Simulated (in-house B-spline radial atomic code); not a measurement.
Configurations of neutral tennessine, with energies counted from [Rn] 5f14 6d10 7s2 (7p1/2)2 (7p3/2)3. Method: Dirac-Hartree-Fock, average of each configuration as written, Fermi nucleus of rms radius 6.1289 fm. Calculated with a B-spline radial code for spherical atoms. Energies include first-order Breit, QED and recoil terms.

Occupations are held fixed; configurations that lie above the ionisation limit could autoionise.

```tsv
configuration	E - E(ref) (eV)	highest orbital	its <r> (bohr)
[Rn] 5f14 6d10 (6f5/2)1 7s2 (7p1/2)2 (7p3/2)2	5.9597	6f5/2	17.92
[Rn] 5f14 6d10 7s2 (7p1/2)1 (7p3/2)4	8.4844	7p3/2	3.086
[Rn] 5f14 (6d3/2)3 (6d5/2)6 7s2 (7p1/2)1 (7p3/2)4 (8p3/2)1	46.602	8p3/2	9.575
[Rn] (5f5/2)5 (5f7/2)8 6d10 7s2 (7p1/2)2 (7p3/2)3 (11d5/2)1	152.49	11d5/2	67.06
[Xe] 4f14 5d10 5f14 6s2 (6p1/2)1 (6p3/2)4 6d10 7s2 (7p1/2)2 (7p3/2)3 (7d3/2)1	169.34	7d3/2	8.974
```

Question: Order these further configurations by energy, lowest first.
A. [Xe] 4f14 5d10 5f14 6s2 (6p1/2)1 (6p3/2)4 6d10 7s2 (7p1/2)2 (7p3/2)3 11s1
B. [Rn] 5f14 6d10 7s1 (7p1/2)1 (7p3/2)4 (8f7/2)1
C. [Rn] 5f14 6d10 7s2 (7p1/2)1 (7p3/2)3 9s1
D. [Xe] 4f14 5d10 5f14 6s2 (6p1/2)1 (6p3/2)4 6d10 7s2 (7p1/2)2 (7p3/2)3 (8d5/2)1
E. [Rn] 5f14 6d10 7s2 (7p1/2)2 (7p3/2)2 (8f5/2)1

Answer: E (6.4328 eV), C (14.316 eV), B (38.312 eV), D (170.06 eV), A (170.44 eV).

Cost: 11 timed runs behind this took 2.3 to 9.4 s of wall time each (median 6.5 s), on one thread (processor not recorded).
